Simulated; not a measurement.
Reaction (cleavage of the Si–Ge bond): `C=C[SiH2][GeH3]` + HI → `C=C[SiH2]I` + GeH₄

Calculated with an electronic-structure code (gas phase, PBE0-D4/def2-TZVP geometries, no zero-point term in ΔE). CCSD(T)/CBS is the MP2 limit (def2-TZVPP, def2-QZVPP) plus CCSD(T) − MP2 in def2-TZVPP, frozen cores. DFT in def2-TZVPP. B3LYP here is the variant with VWN-RPA as its local correlation; programs differ in this. def2 core potentials past Kr. For Ge, I outer-core shells are correlated without core-valence functions, which leaves a few kJ/mol of doubt a bond. Scalar relativity is left out up to krypton. One conformer a species, not always the lowest.

| level | ΔE (kcal/mol) | difference from CCSD(T)/CBS |
| --- | --- | --- |
| r2SCAN-D4 | -17.1 | 0.9 |
| ωB97X-V | -17.5 | 0.5 |
| ωB97M-V | -17.8 | 0.2 |
| B2PLYP | -17.7 | 0.3 |
| r2SCAN | -17.2 | 0.8 |
| PBE0 | -16.7 | 1.3 |
| B3LYP | -16.8 | 1.2 |
| SCS-MP2/def2-TZVPP | -18.7 | -0.7 |
| CCSD/def2-TZVPP | -16.5 | 1.5 |
| CCSD(T)/def2-TZVPP | -16.4 | 1.6 |
| HF/def2-QZVPP | -20.9 | -2.9 |
| MP2/def2-QZVPP | -20.2 | -2.2 |
| SCS-MP2/def2-QZVPP | -19.8 | -1.8 |
| HF/CBS(def2) | -21.0 | -3.0 |
| MP2/CBS(def2) | -20.8 | -2.8 |
| CCSD/CBS(def2) | -18.2 | -0.2 |
| CCSD(T)/CBS | -18.0 | 0 |

Largest T1 diagnostic among the species: 0.012.

From PBE to PBE0 (25 % exact exchange), in def2-TZVPP and without D4, ΔE moves by −1.2 kcal/mol. In def2-TZVPP, CCSD(T) changes the Hartree–Fock value by +4.2 kcal/mol (the triples alone add +0.1 kcal/mol) and MP2 changes it by +1.4 kcal/mol.

CCSD(T)/CBS has its own doubt, a few kJ/mol and more with outer-core shells, so smaller differences from it don't rank the levels.

Wall times of runs on species here (2 to 12 atoms): PBE0-D4/def2-TZVPP single point (4 runs), 0.35 to 3.7 s each; wB97X-V/def2-TZVPP single point (4 runs), 0.9 to 9.5 s each; PBE0-D4/def2-TZVP vibrational analysis (3 runs), 3.6 s to 1.8 min each; CCSD(T)/def2-TZVPP single point (4 runs), 0.8 s to 3.5 min each. They ran on 2 to 4 threads of Arm Neoverse V1 (where recorded). Some hosts were shared with other jobs. The program was a development build.
